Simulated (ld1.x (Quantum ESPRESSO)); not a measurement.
PW91 TM dataset for Ba, scalar-relativistic all-electron reference.

ld1.x (Quantum ESPRESSO) 7.5 input, shortened:

```
&input
   title='Ba', zed=56., rel=1, dft='PW91', iswitch=3,
   config='[Xe] 5d0 6s1.5 6p0'
 /
 &inputp
   pseudotype=2, tm=.true., lloc=2,
   nlcc=.true.
 /
3
5S  1  0   2.00   0.00  2.55  2.55  0.0
5P  2  1   6.00   0.00  1.85  1.85  0.0
5D  3  2   0.00   0.00  3.45  3.45  0.0
 &test
   configts(1)='5s2 5p6 5d0 6s1.5 6p0'
 /
```

Occupied shells without a wave of their own: 6s. They enter only through the test configuration that unscreens the potential, and ld1.x also counts them in the model core charge.

All-electron outer shells of the reference configuration (PW91, scalar-relativistic, ld1.x):

| shell | level (eV) | outermost node (bohr) | outermost maximum (bohr) |
| --- | --- | --- | --- |
| 4d | -92.46 | 0.32 | 0.70 |
| 5s | -36.44 | 0.80 | 1.47 |
| 5p | -21.46 | 0.86 | 1.67 |
| 6s | -5.37 | 1.96 | 4.00 |
| 5d | -4.47 | 1.00 | 2.43 |
| 6p | -3.07 | 2.34 | 5.08 |

Problem. Does this generation succeed?

Solution. No. ld1.x (Quantum ESPRESSO) 7.5 stopped with "run_pseudo: Errors in PS-KS equation": the pseudo-atom solver did not find the valence states with the expected number of nodes, which is the usual sign of a ghost state. Before that it printed "Warning: n=2, l=0 expected 1 nodes, found 2".

Time and hardware: the calculation behind this lasted 0.69 s of wall time on one thread (processor not recorded).
